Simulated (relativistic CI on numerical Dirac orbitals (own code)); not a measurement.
Radial Dirac CI calculation of Pb47+.

Command:

```sh
python run_levels.py task.json out
```

Input:

```
atom Pb  Z=82  charge=47  electrons=35
nucleus A=208  rms_radius_fm=4.9511
hamiltonian dirac-coulomb  breit=off  qed=on  c_scale=1
orbitals kli  potential=per-configuration
slater_scale 1
correlation none
mixing on
grid step=0.0125 r_max=3.1
scf mixing=0.4 start=green max_iterations=150 tolerance=2e-08 node_fill=0.05
configurations
  [Ar] 3d10 4s2 4p5
end
```

Output:

```
SCF 1: [Ar] 3d10 4s2 4p5
 iter      energy (Ha)   residual   last orbital (Ha)
    1    -19156.252716   7.54e+00   -139.12176
    2    -19302.623455   4.26e+00   -118.72088
    3    -19368.581927   2.11e-01    -96.27564
    4    -19368.774171   1.34e-01    -96.45648
    5    -19368.849007   1.52e-03    -95.84008
    6    -19368.848966   1.86e-04    -95.84700
    7    -19368.848951   3.37e-06    -95.84654
    8    -19368.848952   8.70e-08    -95.84653
    9    -19368.848952   2.05e-08    -95.84653
   10    -19368.848952   7.97e-10    -95.84653
orbital energies (Ha): 3s -224.4273  3p1/2 -214.4615  3p3/2 -195.8626  3d3/2 -179.9156  3d5/2 -175.9133  4s -106.2774  4p1/2 -101.9164  4p3/2 -95.8465
configuration averages (Ha): Dirac-Coulomb, Breit, QED
  4p5                         -19368.848952    0.000000   17.088303
levels: no., configuration, term, J, E (cm-1), weight
   1 4p5                    2P*  3/2              0.0  1.00
   2 4p5                    2P*  1/2        1325422.0  1.00
lowest total energy -19353.773676 Ha
end: converged
```

Against the reference input this run has: nuclear radius 4.9511 fm, Breit term off. The reference run ends at -19328.844763 Ha with Breit and QED terms. With a changed speed of light or nuclear radius the levels are not those of the real ion, and the QED model is not rescaled.

Run time about 0.087 s of CPU on one thread of Neoverse-N1 (shared host).
